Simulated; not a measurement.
Values are calculated unless marked as measured or tabulated.
Isoelectronic series with 20 electrons, each ion in its NIST ground configuration. Level of theory: scalar-relativistic Kohn-Sham, PBEsol, spin-polarised, spherical densities, point nucleus; open shells are filled with parallel spins first (spin-orbit coupling, left out, can overturn this in heavy ions) (a radial shooting solver on a logarithmic mesh with Libxc functionals). Total energies (hartree) and orbital eigenvalues (eV) (* marks an orbital that is empty in some or all of the ions):

| ion | configuration | E (hartree) | 4s* | 3p | 3s | 2p |
|---|---|---|---|---|---|---|
| Ca | [Ar] 4s2 | -679.46832 | -3.7648 | -27.9494 | -46.9579 | -334.4707 |
| Mn5+ | [Ar] 3d2 | -1150.65467 | -55.6735 | -134.1174 | -166.2143 | -716.2584 |
| Zn10+ | [Ar] 3d2 | -1755.10675 | -157.6786 | -330.7303 | -378.2890 | -1287.548 |
| Br15+ | [Ar] 3d2 | -2494.27082 | -304.8373 | -605.9433 | -671.0808 | -2035.299 |
| Zr20+ | [Ar] 3d2 | -3370.77034 | -497.0959 | -959.5081 | -1045.212 | -2960.004 |
| Rh25+ | [Ar] 3d2 | -4387.89538 | -735.0713 | -1391.999 | -1502.441 | -4063.458 |
| Sn30+ | [Ar] 3d2 | -5549.61905 | -1019.739 | -1904.357 | -2045.215 | -5348.143 |
| Cs35+ | [Ar] 3d2 | -6860.6710 | -1352.371 | -2497.783 | -2676.620 | -6817.074 |
| Nd40+ | [Ar] 3d2 | -8326.6478 | -1734.543 | -3173.707 | -3400.432 | -8473.747 |
| Tb45+ | [Ar] 3d2 | -9954.1617 | -2168.165 | -3933.774 | -4221.223 | -10322.13 |
| Yb50+ | [Ar] 3d2 | -11751.0409 | -2655.540 | -4779.852 | -5144.517 | -12366.67 |
| Re55+ | [Ar] 3d2 | -13726.5977 | -3199.441 | -5714.036 | -6177.004 | -14612.30 |
| Hg60+ | [Ar] 3d2 | -15891.9962 | -3803.225 | -6738.660 | -7326.836 | -17064.45 |
| At65+ | [Ar] 3d2 | -18260.7667 | -4470.987 | -7856.310 | -8604.050 | -19729.07 |
| Th70+ | [Ar] 3d2 | -20849.5439 | -5207.784 | -9069.839 | -10021.16 | -22612.68 |
| Am75+ | [Ar] 3d2 | -23679.1636 | -6019.961 | -10382.38 | -11594.06 | -25722.30 |
| Fm80+ | [Ar] 3d2 | -26776.3566 | -6915.651 | -11797.37 | -13343.38 | -29065.56 |
| Db85+ | [Ar] 3d2 | -30176.5025 | -7905.574 | -13318.55 | -15296.71 | -32650.58 |
| Ds90+ | [Ar] 3d2 | -33928.3931 | -9004.404 | -14949.95 | -17492.42 | -36485.93 |

Run times: 19 timed runs behind this needed 0.13 to 2.6 s of wall time each (median 0.14 s), on one thread of Arm Neoverse V2. The hosts were shared, so the times are rough.
